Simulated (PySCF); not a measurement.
## Dipole moment and polarisability of MoO2(OtBu)2

MoO2(OtBu)2, C8H18MoO4 (singlet state).
Structure used (PBE0-D3(BJ)/def2-SVP), in Å, numbered top down from 1:
```
atom  x, y, z in Å
Mo1    0.4389    0.0109    0.7300
O2    -0.0389    0.0469    2.3411
O3     2.1212   -0.0060    0.7290
O4    -0.1920    1.4993   -0.1614
C5    -0.0719    2.9252   -0.1913
C6     1.1821    3.2643   -0.9859
C7    -1.3286    3.4409   -0.8779
C8     0.0234    3.4369    1.2407
H9     1.3182    4.3541   -1.0508
H10    2.0712    2.8311   -0.5034
H11    1.1096    2.8592   -2.0059
H12   -1.4129    3.0165   -1.8888
H13   -1.3021    4.5376   -0.9587
H14   -2.2219    3.1527   -0.3050
H15    0.9294    3.0517    1.7342
H16   -0.8511    3.1164    1.8257
H17    0.0679    4.5358    1.2542
O18   -0.2240   -1.5006   -0.0949
C19   -0.1524   -2.9293   -0.0663
C20   -0.4083   -3.3953    1.3612
C21   -1.2407   -3.4215   -1.0100
C22    1.2325   -3.3398   -0.5467
H23   -0.4051   -4.4941    1.4143
H24    0.3696   -3.0178    2.0425
H25   -1.3827   -3.0303    1.7171
H26   -2.2269   -3.0766   -0.6669
H27   -1.2481   -4.5206   -1.0513
H28   -1.0708   -3.0330   -2.0246
H29    2.0100   -2.9269    0.1139
H30    1.4118   -2.9635   -1.5646
H31    1.3312   -4.4354   -0.5561
```

Level: CAM-B3LYP/def2-SVPD (PySCF), static field, nuclei fixed, core orbitals frozen in the response. The polarisability tensor in these axes (au):

```
x   135.21   0.72   0.19
y     0.72 182.11  -0.83
z     0.19  -0.83 137.17
```

Problem. Diagonalise the tensor; give its mean and Δα, where Δα² is half the sum of the squared differences of the eigenvalues.

Solution. Principal values 135.18, 137.18 and 182.13 au; mean 151.50 au = 22.45 Å³ = 24.98 × 10⁻⁴⁰ C²·m²/J; Δα = 45.99 au (30 % of the mean).

Problem. What is the dipole moment, and where does it point?

Solution. (-1.49, -0.02, -2.25) D, 2.70 D in size, pointing from the negative to the positive side. Measured along this direction, the outermost atoms are H15, O2 and H24 at the negative end and H12 and H28 at the positive end.

Problem. What would n − 1 = 2πNα be for an ideal gas of these molecules at 298.15 K and 1 atm, electronic part alone?

Solution. N = p/kT = 2.4615 × 10¹⁹ cm⁻³, so n − 1 = 2π × N × 22.45 × 10⁻²⁴ cm³ = 3472 × 10⁻⁶ at long wavelengths.

Problem. How large is μ²/3kT at 250 K beside α?

Solution. In Gaussian units μ²/3kT = 70.34 Å³ against 22.45 Å³, a ratio of 3.13; the Debye molar polarisation (4π/3)N_A(α + μ²/3kT) is 234.1 cm³/mol, leaving out the vibrational part.

Problem. Along which axes do the principal values lie, and how far do the nuclei extend along each?

Solution. Largest value along (0.02, 1.00, -0.02), where the nuclei span 9.06 Å; middle along (0.10, 0.02, 0.99), 4.50 Å; least along (0.99, -0.02, -0.10), 4.30 Å. The response follows the extents in order.

Geometry: PBE0-D3(BJ)/def2-SVP; no solvent, vibrations or thermal averaging. Atoms past krypton carry effective core potentials; spin–orbit coupling is left out.

The TDDFT CAM-B3LYP/def2-SVPD run behind this (31 atoms in its input) took 3.6 min of wall time on 2 threads of AMD EPYC 7R43, with a peak memory of 4.3 GiB. The host was shared with other jobs, which can slow a run.
